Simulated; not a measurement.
Values are calculated unless marked as measured or tabulated.
Initial-state core-level shifts of neutral bohrium when its valence configuration changes from [Rn] 5f14 6d5 7s2. Level of theory: Dirac Kohn-Sham, PBE, spin-unpolarised, spherical densities, finite nucleus; open shells fill j = l - 1/2 first; Fermi nuclear charge, rms radius 5.97 fm (estimated from 0.836 A^(1/3) + 0.57 fm) (a radial shooting solver on a logarithmic mesh with Libxc functionals). Shifts are changes of the shell-averaged eigenvalues in eV (positive: less bound); the change of the density at the nucleus, which sets a Mossbauer isomer shift, is in e/bohr^3, on a base of 2.244e+07.

| valence | 2s | 2p | 3s | 4f | density at nucleus |
|---|---|---|---|---|---|
| 5f13 6d5 7s2 7p1 | -9.980 | -9.964 | -10.627 | -10.524 | +881 |
| 5f12 6d5 7s2 7p2 | -20.523 | -20.490 | -21.865 | -21.613 | +1856 |
| 5f13 6d6 7s2 | -7.376 | -7.362 | -8.019 | -7.919 | +620 |
| 5f14 6d4 7s2 7p1 | -2.428 | -2.427 | -2.432 | -2.431 | +239 |
| 5f10 6d5 7s2 7p4 | -45.449 | -45.374 | -48.298 | -47.593 | +3888 |
| 5f12 6d6 7s2 7p1 | -17.702 | -17.670 | -19.044 | -18.803 | +1534 |
| 5f14 6d5 7s1 7p1 | -1.211 | -1.210 | -1.216 | -1.220 | -683 |
| 5f14 6d6 7s1 | +0.986 | +0.986 | +0.988 | +0.986 | -838 |
| 5f14 6d7 | +1.789 | +1.788 | +1.796 | +1.792 | -1615 |

Cost: 10 timed runs behind this took 0.28 to 0.3 s of wall time each (median 0.3 s), on one thread (processor not recorded).
